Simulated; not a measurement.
Species: Rg. Configuration: [Rn] 5f14 6d10 7s1 (a chosen configuration; the ground configuration is not known). Method: non-relativistic Kohn-Sham, exchange-only B88, spin-polarised, spherical densities, point nucleus; open shells are filled with parallel spins first (spin-orbit coupling, left out, can overturn this in heavy ions); relativity is left out, which matters for an element this heavy; computed with a radial shooting solver on a logarithmic mesh with Libxc functionals.

Radial electron density D(r) = 4 pi r^2 rho(r):

```
   r/bohr * D(r) (the largest magnitude, 214, reaches the edge; | marks zero)
0.0004509 |*
 0.000626 |*
 0.000862 | *
 0.001197 |   *
 0.001661 |     *
 0.002288 |         *
 0.003176 |               *
 0.004409 |                       *
  0.00612 |                              *
 0.008428 |                                   *
   0.0117 |                                    *
  0.01624 |                                  *
  0.02237 |                                     *
  0.03105 |                                                *
   0.0431 |                                                      *
  0.05936 |                                                 *
   0.0824 |                                                   *
   0.1144 |                                                      *
   0.1588 |                                         *
   0.2187 |                                           *
   0.3035 |                              *
   0.4214 |                 *
   0.5803 |                  *
   0.8056 |         *
    1.118 |    *
     1.54 |  *
    2.138 |*
    2.968 *
     4.12 *
    5.673 *
    7.876 *
    10.93 *
```

D(r) has 5 maxima, at r = 0.0103, 0.0421, 0.103, 0.228, 0.531 bohr, and minima at 0.0170, 0.0669, 0.173, 0.415 bohr, inside which lie 1.88, 11.36, 31.79, 61.93 electrons.

Timing: the calculation behind this needed 0.77 s (wall time) on one thread (processor not recorded).
